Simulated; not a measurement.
Ionisation ladder of terbium, from Tb to Tb12+. Each ion is in the ground configuration listed by NIST, and IE = E(next ion) - E(this ion). Calculated with a radial shooting solver on a logarithmic mesh with Libxc functionals: Dirac Kohn-Sham, PBE, spin-unpolarised, spherical densities, point nucleus; open shells are shared between the two j in proportion to 2j + 1.

| species | configuration | IE, Delta-SCF (eV) | -e(HOMO) (eV) | HOMO | IE, NIST (eV) | kind | error (eV) |
|---|---|---|---|---|---|---|---|
| Tb | [Xe] 4f9 6s2 | 6.166 | 2.683 | 4f7/2 | 5.864 | exp. | +0.302 |
| Tb+ | [Xe] 4f9 6s1 | 11.524 | 8.737 | 6s1/2 | 11.51 | semi-emp. | +0.011 |
| Tb2+ | [Xe] 4f9 | 25.225 | 16.459 | 4f7/2 | 21.82 | semi-emp. | +3.405 |
| Tb3+ | [Xe] 4f8 | 44.019 | 33.807 | 4f7/2 | 39.33 | semi-emp. | +4.689 |
| Tb4+ | [Xe] 4f7 | 75.792 | 53.879 | 4f7/2 | - |  | - |
| Tb5+ | [Kr] 4d10 4f7 5s2 5p5 | 103.20 | 70.413 | 4f7/2 | 90 | theory | +13.2 |
| Tb6+ | [Kr] 4d10 4f8 5s2 5p3 | 94.133 | 82.157 | 4f7/2 | 108 | theory | -13.867 |
| Tb7+ | [Kr] 4d10 4f7 5s2 5p3 | 122.46 | 105.64 | 4f7/2 | 125 | theory | -2.5 |
| Tb8+ | [Kr] 4d10 4f7 5s2 5p2 | 137.67 | 124.24 | 4f7/2 | 143 | theory | -5.3 |
| Tb9+ | [Kr] 4d10 4f6 5s2 5p2 | 158.54 | 147.59 | 5p3/2 | 168 | theory | -9.5 |
| Tb10+ | [Kr] 4d10 4f6 5s2 5p1 | 175.87 | 164.65 | 5p3/2 | 186 | theory | -10.1 |
| Tb11+ | [Kr] 4d10 4f6 5s2 | 206.44 | 191.27 | 4f7/2 | 216 | theory | -9.6 |
| Tb12+ | [Kr] 4d10 4f5 5s2 | 236.85 | 220.90 | 4f7/2 | 250 | theory | -13.1 |

Reference values: NIST Atomic Spectra Database (exp. = measured, semi-emp. = semi-empirical, theory = theoretical value adopted there). Errors are taken from the NIST values before rounding. The ionisation energy per charge of the ion left behind rises most, in proportion, at Tb2+ ([Xe] 4f9), from 5.762 to 8.408 eV. Against the entries that are not theoretical the mean signed error is +8.2 % and the largest +15.6 %. Spin polarisation and multiplet splitting are left out, so open shells lie too high by an amount that depends on their filling. Sharing an open shell by 2j + 1 raises it above the true ground level by a part of the spin-orbit splitting, which enters the differences from NIST. Where the value falls from one ion to the next, the NIST configurations are not the lowest of this model.

Beside tabulated values, note that spin-unpolarised runs miss the spin-polarisation part of the exchange energy of open shells. No tabulated value is given for the 4+ ions of Nd, Pm and Eu to Yb, where it belongs to another shell than the one emptied here.

Time and hardware: 14 timed runs behind this needed 0.13 to 2.8 s of wall time each (median 0.15 s), on one thread (processor not recorded).
